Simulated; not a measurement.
Isolated molecules relaxed with PBE0-D4/def2-TZVP; ΔE leaves out vibrations. CBS: MP2 limit from def2 TZ/QZ plus the TZ coupled-cluster correction, frozen cores. This one scheme is used for every species. Functionals use def2-TZVPP. B3LYP here is the variant with VWN-RPA as its local correlation; programs differ in this. One conformer a species, not always the lowest.

Reaction (formal hydrolysis of a C–B bond): `BC(O)[SiH2]C` + H₂O → `C[SiH2]C(O)O` + BH₃

`BC(O)[SiH2]C`:

```xyz
14

B    -1.779    0.055   -0.230
C    -0.599    0.214   -1.170
O    -0.206   -0.932   -1.903
Si    0.783    0.650    0.120
C     0.876   -0.559    1.539
H    -2.194   -1.021    0.082
H    -2.216    1.044    0.288
H    -0.646    1.126   -1.785
H     0.636   -0.753   -2.332
H     2.029    0.565   -0.699
H     0.626    2.049    0.597
H     0.895   -1.583    1.160
H     0.015   -0.458    2.204
H     1.781   -0.395    2.129
```

H₂O:

```xyz
3

O     0.105   -0.095    0.363
H     0.161   -0.643   -0.423
H    -0.266    0.737    0.060
```

`C[SiH2]C(O)O`:

Z-matrix (Å, degrees):
```
C
Si 1 1.867
H 1 1.093 2 110.9
H 1 1.092 2 111.1 3 120.1
H 1 1.092 2 110.3 3 -119.8
C 2 1.910 1 109.3 3 65.3
H 2 1.487 1 111.2 3 -57.0
H 2 1.492 1 110.5 3 -178.5
O 6 1.413 2 111.4 1 63.2
O 6 1.403 2 108.3 1 -173.4
H 6 1.099 2 110.7 1 -51.7
H 9 0.963 6 107.7 2 58.1
H 10 0.964 6 108.2 2 176.7
```

BH₃:

```xyz
4

B     0.000    0.000    0.000
H    -0.282   -0.223    1.138
H     1.067   -0.325   -0.425
H    -0.785    0.548   -0.713
```

CCSD(T)/CBS gives +19.9 kcal/mol.

(1) Another level gave +20.0 kcal/mol. Which?
A. PBE0/def2-TZVPP
B. B3LYP-D4/def2-TZVPP
C. HF/def2-TZVPP
D. ωB97X-V/def2-TZVPP

Largest T1 diagnostic among the species: 0.012.

## Answers

(1) A. PBE0 20.0, ωB97X-V 17.1, B3LYP-D4 18.5, HF/def2-TZVPP 11.6 kcal/mol.

The D4 term adds +1.3 kcal/mol with B3LYP and +0.7 kcal/mol with PBE0; it sums over pairs of atoms, weighted by their polarisabilities, and B3LYP, whose exchange is more repulsive, gets the larger term. From PBE to PBE0 (25 % exact exchange), in def2-TZVPP and without D4, ΔE moves by −0.7 kcal/mol.

CCSD(T)/CBS has its own doubt, a few kJ/mol and more with outer-core shells, so smaller differences from it don't rank the levels.

Wall times of runs on species here (3 to 14 atoms): PBE0-D4/def2-TZVPP single point (4 runs), 0.2 to 3.9 s each on 2 to 4 threads; PBE0-D4/def2-TZVP vibrational analysis (2 runs), 0.8 to 3.5 s each on 2 threads; B3LYP-D4/def2-TZVPP single point (4 runs), 0.25 to 7 s each on 2 to 4 threads; wB97X-V/def2-TZVPP single point (4 runs), 0.5 to 11 s each on 2 to 4 threads; PBE0-D4/def2-TZVP relaxation (4 runs), 0.8 to 57 s each on 2 to 4 threads; CCSD(T)/def2-TZVPP single point (4 runs), 0.3 s to 5.1 min each on 2 to 4 threads. They ran on Arm Neoverse V1 or Intel Xeon Platinum 8488C (where recorded). Some hosts were shared, so the times are rough. The program was a development build.
